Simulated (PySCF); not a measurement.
Compound: Ag(PMe3)(SiH3), C3H12AgPSi (singlet state).
Bonds: Ag1–P2, Ag1–Si15, P2–C3, P2–C4, P2–C5. Hydrogens: H6, H7, H8 on C3; H9, H10, H11 on C4; H12, H13, H14 on C5; H16, H17, H18 on Si15.

Method: PBE0-D3(BJ)/def2-SVP geometry optimisation, gas phase, def2 core potentials past Kr in PySCF.

(1) List the bond lengths and angles at this level.

Results:

(1) 
```json
{"bond": "Ag1–P2", "length (bohr)": "4.631"}
{"bond": "Ag1–Si15", "length (bohr)": "4.593"}
{"bond": "P2–C3, P2–C4, P2–C5", "length (bohr)": "3.460"}
{"bond": "C3–H6 and 8 like bonds", "length (bohr)": "2.079"}
{"bond": "Si15–H16, Si15–H17, Si15–H18", "length (bohr)": "2.849"}
```

Bonds in one row agree within 0.02 bohr and their mean is given. A selection of angles:
```json
{"angle": "P2–Ag1–Si15", "degrees": "179.7"}
{"angle": "Ag1–P2–C3", "degrees": "115.0"}
{"angle": "C3–P2–C4", "degrees": "103.0"}
{"angle": "P2–C3–H6", "degrees": "111.6"}
{"angle": "P2–C3–H7", "degrees": "109.3"}
{"angle": "H6–C3–H7", "degrees": "109.3"}
{"angle": "H7–C3–H8", "degrees": "107.9"}
{"angle": "Ag1–Si15–H16", "degrees": "114.6"}
{"angle": "Ag1–Si15–H17", "degrees": "114.2"}
{"angle": "H16–Si15–H17", "degrees": "104.1"}
```

P2 (phosphorus bonded to Ag and 3 C) is distorted tetrahedral (angles from 103.0° to 115.5°). Si15 (silicon bonded to Ag and 3 H) is distorted tetrahedral (angles from 104.0° to 114.7°). All 3 C–P bonds measure 1.831 Å.

Point group: near C3v, missed by 0.12 Å at most; the miss may be what the optimiser left on a soft mode (C3 holds within 0.08 Å). Not checked by PBE0-D3(BJ)/def2-SVP frequencies.

The run took 2.2 min on an Intel Xeon Platinum 8259CL at 2.50 GHz with one thread, on a shared host, and the process peaked at 0.75 GiB of memory. These figures are those of the optimisation.
